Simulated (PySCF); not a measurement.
C₈H₈N₂S. Atoms are numbered in the order given.

```xyz
19

C     -1.5447     1.8999    -0.0301
N     -1.7404     0.4651    -0.0835
C     -2.9643    -0.1465    -0.2031
C     -2.7813    -1.5181    -0.1907
C     -1.3884    -1.7488    -0.0612
C     -0.7557    -0.5081     0.0048
C      0.6622    -0.2439     0.1729
C      1.5643    -0.9987     0.8993
N      2.8734    -0.6099     0.8412
C      3.0206     0.4383     0.0894
S      1.5479     1.0351    -0.6360
H     -0.8581     2.1676     0.7857
H     -2.5130     2.3830     0.1559
H     -1.1332     2.2935    -0.9738
H     -3.8718     0.4475    -0.2869
H     -3.5650    -2.2677    -0.2748
H     -0.8768    -2.7084    -0.0407
H      1.2749    -1.8559     1.5089
H      3.9703     0.9474    -0.0896
```
Charge 0, spin multiplicity 1.

The structure is a stationary point at B3LYP-D3(BJ)/def2-SVP. This is a generated structure with no PubChem entry under its InChIKey; it may be hypothetical. Other conformers were not sampled.

Computed with PBE/def2-SVP (PySCF).

ESP charges are fitted to the potential on shells at 1.4 to 2.0 van der Waals radii. Atomic charges (e):

| atom | Mulliken | meta-Löwdin | ESP fit |
|---|---|---|---|
| C1 | 0.08 | -0.21 | ___ |
| N2 | -0.20 | -0.01 | ___ |
| C3 | 0.06 | -0.09 | -0.29 |
| C4 | -0.02 | -0.17 | -0.21 |
| C5 | -0.05 | -0.16 | ___ |
| C6 | 0.11 | 0.02 | ___ |
| C7 | -0.18 | -0.13 | 0.00 |
| C8 | 0.06 | -0.05 | 0.14 |
| N9 | -0.10 | -0.22 | ___ |
| C10 | -0.02 | -0.12 | 0.11 |
| S11 | 0.08 | 0.20 | -0.05 |
| H12 | 0.06 | 0.12 | 0.14 |
| H13 | 0.04 | 0.12 | 0.15 |
| H14 | 0.05 | 0.11 | 0.16 |
| H15 | 0.00 | 0.11 | ___ |
| H16 | -0.01 | 0.11 | ___ |
| H17 | -0.02 | 0.11 | 0.16 |
| H18 | 0.00 | 0.12 | ___ |
| H19 | 0.05 | 0.13 | 0.13 |

Problem. What belongs in the gaps? (The exact figures need the calculation; the answer reports its results.)

Solution. 
- C1, ESP fit: -0.44
- N2, ESP fit: 0.37
- C5, ESP fit: -0.21
- C6, ESP fit: -0.15
- N9, ESP fit: -0.44
- H15, ESP fit: 0.17
- H16, ESP fit: 0.17
- H18, ESP fit: 0.09

Computed Mayer and Wiberg (Löwdin basis) orders of the bonds:
```json
[
 {"bond": "C1–N2", "Mayer": "0.99", "Wiberg": "1.05"},
 {"bond": "N2–C3", "Mayer": "1.20", "Wiberg": "1.29"},
 {"bond": "C3–C4", "Mayer": "1.44", "Wiberg": "1.54"},
 {"bond": "C4–C5", "Mayer": "1.31", "Wiberg": "1.38"},
 {"bond": "N2–C6", "Mayer": "1.19", "Wiberg": "1.23"},
 {"bond": "C5–C6", "Mayer": "1.45", "Wiberg": "1.45"},
 {"bond": "C6–C7", "Mayer": "1.06", "Wiberg": "1.15"},
 {"bond": "C7–C8", "Mayer": "1.51", "Wiberg": "1.56"},
 {"bond": "C8–N9", "Mayer": "1.36", "Wiberg": "1.44"},
 {"bond": "N9–C10", "Mayer": "1.68", "Wiberg": "1.81"},
 {"bond": "C7–S11", "Mayer": "1.13", "Wiberg": "1.25"},
 {"bond": "C10–S11", "Mayer": "1.11", "Wiberg": "1.32"},
 {"bond": "C1–H12", "Mayer": "0.96", "Wiberg": "0.96"},
 {"bond": "C1–H13", "Mayer": "0.96", "Wiberg": "0.95"},
 {"bond": "C1–H14", "Mayer": "0.96", "Wiberg": "0.96"},
 {"bond": "C3–H15", "Mayer": "0.98", "Wiberg": "0.95"},
 {"bond": "C4–H16", "Mayer": "1.00", "Wiberg": "0.94"},
 {"bond": "C5–H17", "Mayer": "1.00", "Wiberg": "0.94"},
 {"bond": "C8–H18", "Mayer": "0.98", "Wiberg": "0.94"},
 {"bond": "C10–H19", "Mayer": "0.95", "Wiberg": "0.97"}
]
```
